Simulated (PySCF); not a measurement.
[OsCp(CO)2(CNH)]+, C₈H₆NO₂Os (charge +1 and singlet state).
Bonds: Os1–C2, Os1–C3, Os1–C4, Os1–C5, Os1–C6, Os1–C12, Os1–C14, Os1–C16, C2–C3, C2–C6, C3–C4, C4–C5, C5–C6, C12–O13, C14–O15, C16–N17. Hydrogens: H7 on C2; H8 on C3; H9 on C4; H10 on C5; H11 on C6; H18 on N17.

Method: PBE0-D3(BJ)/def2-SVP geometry optimisation, gas phase, def2 core potentials past Kr (PySCF 2.14.0); density fitting, grid level 1; the optimiser is geomeTRIC in internal coordinates, started from a GFN2-xTB structure with every atom displaced at random (about 0.03 Å).

Geometry at step 4:
```
atom  x, y, z in Å
Os1     0.1090    0.1685   -0.4729
C2      0.7976   -0.8570    1.4387
C3     -0.6310   -0.8144    1.4456
C4     -1.0505    0.5431    1.4428
C5      0.1374    1.3638    1.4528
C6      1.2628    0.5001    1.4576
H7      1.4159   -1.7520    1.4952
H8     -1.2940   -1.6797    1.4473
H9     -2.0776    0.9012    1.4814
H10     0.1642    2.4524    1.4956
H11     2.3055    0.8163    1.4834
C12     1.6621    0.1954   -1.5958
O13     2.6171    0.2334   -2.2161
C14    -0.7074    1.5423   -1.5260
O15    -1.2187    2.3973   -2.0768
C16    -0.6973   -1.2070   -1.6132
N17    -1.2010   -2.0403   -2.2509
H18    -1.6504   -2.7467   -2.8110
```

Task: What forces act on the atoms?

Result: 
```json
{"atom": "Os1", "Fx (eV/Å)": "0.005", "Fy (eV/Å)": "0.006", "Fz (eV/Å)": "-0.103"}
{"atom": "C2", "Fx (eV/Å)": "-0.021", "Fy (eV/Å)": "-0.004", "Fz (eV/Å)": "0.013"}
{"atom": "C3", "Fx (eV/Å)": "-0.033", "Fy (eV/Å)": "-0.013", "Fz (eV/Å)": "0.023"}
{"atom": "C4", "Fx (eV/Å)": "0.161", "Fy (eV/Å)": "0.061", "Fz (eV/Å)": "0.053"}
{"atom": "C5", "Fx (eV/Å)": "-0.123", "Fy (eV/Å)": "-0.050", "Fz (eV/Å)": "0.071"}
{"atom": "C6", "Fx (eV/Å)": "0.020", "Fy (eV/Å)": "-0.002", "Fz (eV/Å)": "0.010"}
{"atom": "H7", "Fx (eV/Å)": "-0.004", "Fy (eV/Å)": "0.011", "Fz (eV/Å)": "-0.041"}
{"atom": "H8", "Fx (eV/Å)": "0.007", "Fy (eV/Å)": "-0.014", "Fz (eV/Å)": "-0.005"}
{"atom": "H9", "Fx (eV/Å)": "-0.037", "Fy (eV/Å)": "-0.001", "Fz (eV/Å)": "-0.013"}
{"atom": "H10", "Fx (eV/Å)": "0.004", "Fy (eV/Å)": "-0.003", "Fz (eV/Å)": "-0.024"}
{"atom": "H11", "Fx (eV/Å)": "0.016", "Fy (eV/Å)": "0.004", "Fz (eV/Å)": "-0.015"}
{"atom": "C12", "Fx (eV/Å)": "0.297", "Fy (eV/Å)": "0.021", "Fz (eV/Å)": "-0.146"}
{"atom": "O13", "Fx (eV/Å)": "-0.262", "Fy (eV/Å)": "-0.033", "Fz (eV/Å)": "0.172"}
{"atom": "C14", "Fx (eV/Å)": "-0.136", "Fy (eV/Å)": "0.160", "Fz (eV/Å)": "-0.068"}
{"atom": "O15", "Fx (eV/Å)": "0.102", "Fy (eV/Å)": "-0.142", "Fz (eV/Å)": "0.068"}
{"atom": "C16", "Fx (eV/Å)": "-0.013", "Fy (eV/Å)": "-0.005", "Fz (eV/Å)": "-0.020"}
{"atom": "N17", "Fx (eV/Å)": "-0.003", "Fy (eV/Å)": "0.008", "Fz (eV/Å)": "0.025"}
{"atom": "H18", "Fx (eV/Å)": "0.019", "Fy (eV/Å)": "-0.004", "Fz (eV/Å)": "-0.002"}
```

The largest, 0.33 eV/Å, acts on C12; the rms over all components is 0.083 eV/Å. The forces sum to zero within rounding, as they must for an isolated molecule in no field.

Task: Give the force on C12 in Eh/bohr and in nN.

Result: 0.332 eV/Å ÷ 51.422 = 0.00645 Eh/bohr, and 0.332 eV/Å × 1.602 = 0.53 nN.

Task: How far is this geometry from the end of the optimisation?

Result: 0.009 eV above it, and 0.023 Å rms away after alignment. The bonds farthest from their final lengths, with half the difference of the two atoms' forces along the bond (positive lengthens):

| bond | now (Å) | final (Å) | force along bond (eV/Å) |
| --- | --- | --- | --- |
| Os1–C4 | 2.270 | 2.277 | +0.03 |
| Os1–C5 | 2.267 | 2.272 | +0.06 |
| Os1–C2 | 2.276 | 2.272 | +0.05 |
| C4–C5 | 1.444 | 1.440 | -0.15 |
| Os1–C3 | 2.279 | 2.282 | +0.06 |
| C12–O13 | 1.139 | 1.137 | -0.32 |

The angle farthest from its final value is Os1–C14–O15, 175.6° against 176.8°.

The cost below is that of the whole optimisation. The run took 11 min of wall time on an Arm Neoverse V1 with one thread, no GPU, on a shared host, and the process peaked at 1.1 GiB of memory.
